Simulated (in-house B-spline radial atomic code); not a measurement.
# Ionising Es7+ with different functionals

Computed with a radial B-spline atomic code at the basis-set limit: scalar-relativistic (spin-free X2C) Hamiltonian, Fermi nucleus of rms radius 5.85048 fm, spin-polarised at highest spin, spherical fractional occupations for the functionals, and exact exchange of hybrids averaged over the configuration. The ionisation energy is the difference of two self-consistent energies, [Rn] 5f6 → [Rn] 5f5, without Breit or QED terms; ε is the level of the shell that loses the electron (its least bound occupied spin orbital). There is no spin-orbit coupling in this Hamiltonian.

| method | rung | ΔSCF (eV) | -ε(5f) (eV) |
| --- | --- | --- | --- |
| PBE0 | global hybrid | 118.28 | 111.18 |
| B3LYP | global hybrid | 118.11 | 110.39 |
| TPSSh | global hybrid | 118.28 | 109.34 |
| BHandHLYP | global hybrid | 117.90 | 113.89 |
| r2SCAN0 | global hybrid | ? | ? |
| B97-1 | global hybrid | 118.16 | 110.56 |
| HSE06 | range-separated hybrid | 118.25 | 110.74 |
| wB97X | range-separated hybrid | ? | ? |
| CAM-B3LYP | range-separated hybrid | 118.02 | 112.34 |
| LC-wPBE | range-separated hybrid | 118.16 | 113.51 |

Q: What does wB97X give?

A: ΔSCF 118.07 eV, and -ε(5f) = 113.47 eV.

Q: What does r2SCAN0 give?

A: ΔSCF 118.71 eV, and -ε(5f) = 111.66 eV.

Q: Among the functionals, which spreads more, the ΔSCF values or the orbital energies?

A: The orbital energies: ΔSCF values span about 0.81 eV and the orbital energies 4.55 eV; here energy differences depend much less on the functional than eigenvalues do.

Q: How do they compare with the NIST value?

A: NIST lists 113 eV ± 2.1 (tabulated theory, ground level to ground level). Errors run from +5.00 to +5.81 eV. The correlated functionals all miss on the same side by more than they spread, so the cause is common to them (spin-orbit coupling, Breit-QED terms, multiplet and fine-structure energies, or a listed next ion that isn't the cheapest removal here) and closeness doesn't rank the functionals.

Cost: 10 timed runs behind this needed 0.58 to 3 s of wall time each (median 0.77 s), on one thread (processor not recorded).
